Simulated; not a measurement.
The numbers below are computed, except where a source is named.
Ionisation ladder of mendelevium, from Md44+ to Md65+. Each ion is in the ground configuration listed by NIST, and IE = E(next ion) - E(this ion). Code: a radial shooting solver on a logarithmic mesh with Libxc functionals. Model: scalar-relativistic Kohn-Sham, exchange-only LDA, spin-polarised, spherical densities, point nucleus; open shells are filled with parallel spins first (spin-orbit coupling, left out, can overturn this in heavy ions).

species	configuration	IE, Delta-SCF (eV)	-e(HOMO) (eV)	HOMO	<r> HOMO (bohr)	IE, NIST (eV)	kind	error (eV)
Md44+	[Kr] 4d10 4f11	2230.0	2192.0	4f down	0.279	2110	theory	+120.0
Md45+	[Kr] 4d10 4f10	2308.5	2270.0	4f down	0.276	2200	theory	+108.5
Md46+	[Kr] 4d10 4f9	2387.8	2349.0	4f down	0.274	2290	theory	+97.8
Md47+	[Kr] 4d10 4f8	2468.1	2428.9	4f down	0.272	2390	theory	+78.1
Md48+	[Kr] 4d10 4f7	2569.1	2528.9	4f up	0.269	2480	theory	+89.1
Md49+	[Kr] 4d10 4f6	2652.4	2611.7	4f up	0.267	2580	theory	+72.4
Md50+	[Kr] 4d10 4f5	2736.5	2695.4	4f up	0.265	2680	theory	+56.5
Md51+	[Kr] 4d10 4f4	2821.5	2780.1	4f up	0.263	2760	theory	+61.5
Md52+	[Kr] 4d10 4f3	2907.4	2865.6	4f up	0.261	2860	theory	+47.4
Md53+	[Kr] 4d10 4f2	2994.2	2951.9	4f up	0.259	2950	theory	+44.2
Md54+	[Kr] 4d10 4f1	3081.8	3039.2	4f up	0.257	3050	theory	+31.8
Md55+	[Kr] 4d10	3550.1	3512.7	4d	0.278	3513	theory	+37.1
Md56+	[Kr] 4d9	3631.3	3593.8	4d down	0.277	3592	theory	+39.3
Md57+	[Kr] 4d8	3712.9	3675.2	4d down	0.275	3675	theory	+37.9
Md58+	[Kr] 4d7	3794.8	3756.9	4d down	0.274	3762	theory	+32.8
Md59+	[Kr] 4d6	3876.8	3838.9	4d down	0.272	3845	theory	+31.8
Md60+	[Kr] 4d5	3980.1	3941.1	4d up	0.271	3926	theory	+54.1
Md61+	[Kr] 4d4	4064.5	4025.3	4d up	0.270	4109	theory	-44.5
Md62+	[Kr] 4d3	4149.3	4109.9	4d up	0.268	4194	theory	-44.7
Md63+	[Kr] 4d2	4234.4	4194.9	4d up	0.267	4286	theory	-51.6
Md64+	[Kr] 4d1	4319.7	4280.1	4d up	0.266	4371	theory	-51.3
Md65+	[Kr]	4847.2	4809.4	4p	0.267	4720	theory	+127.2

Reference values: NIST Atomic Spectra Database (exp. = measured, semi-emp. = semi-empirical, theory = theoretical value adopted there). The ionisation energy per charge of the ion left behind rises most, in proportion, at Md55+ ([Kr] 4d10), from 56.032 to 63.395 eV. Open shells are spherical and high-spin; term and fine-structure splittings are not resolved. Spin-orbit splitting is averaged out at the scalar-relativistic level.

Time and hardware: 23 timed runs behind this took 0.17 to 0.22 s of wall time each (median 0.21 s), on one thread (processor not recorded).
